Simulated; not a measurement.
Molecule: C3H2F2O, net charge 0, singlet state. 
Coordinates optimised at B3LYP-D3(BJ)/def2-TZVP:
```xyz
8

F      0.3162     1.9561     0.2651
C     -0.1072     0.7109     0.0928
C      0.4181    -0.4980    -0.0596
F      1.5755    -1.0970    -0.1210
O     -0.7465    -1.2218    -0.1743
C     -1.4652     0.0739    -0.0133
H     -2.0781     0.0420     0.8852
H     -2.0498     0.2804    -0.9075
```
Charge 0, spin multiplicity 1.

Quantity: atomisation energy (electronic, to ground-state atoms), in eV. Valence correlation only, unless marked. Open shells are spin-unrestricted. No spin-orbit coupling. Non-relativistic. The coupled-cluster limit lacks core correlation, which all-electron functionals hold. Basis-set limits of correlation are two-point, X^-3; Hartree-Fock from the larger set. [CCSD(T)-MP2]/basis is that difference in the basis named.

| level | program | atomisation energy (eV) |
|---|---|---|
| r2SCAN-D3(BJ)/def2-TZVPD | unnamed code + dftd3 | 35.46 |
| r2SCANh/def2-TZVPD | unnamed code | 34.94 |
| r2SCAN0/def2-TZVPD | unnamed code | 34.24 |
| B2PLYP/def2-TZVPD | unnamed code | (withheld) |
| CCSD/aug-cc-pVTZ | unnamed code | (withheld) |
| RI-MP2/CBS(aug-cc-pVTZ,aug-cc-pVQZ)+[CCSD(T)-MP2]/aug-cc-pVTZ | unnamed code | 35.09 |

Q: Complete the blanks.

A: 
- B2PLYP/def2-TZVPD, atomisation energy (eV): 34.72
- CCSD/aug-cc-pVTZ, atomisation energy (eV): 33.28
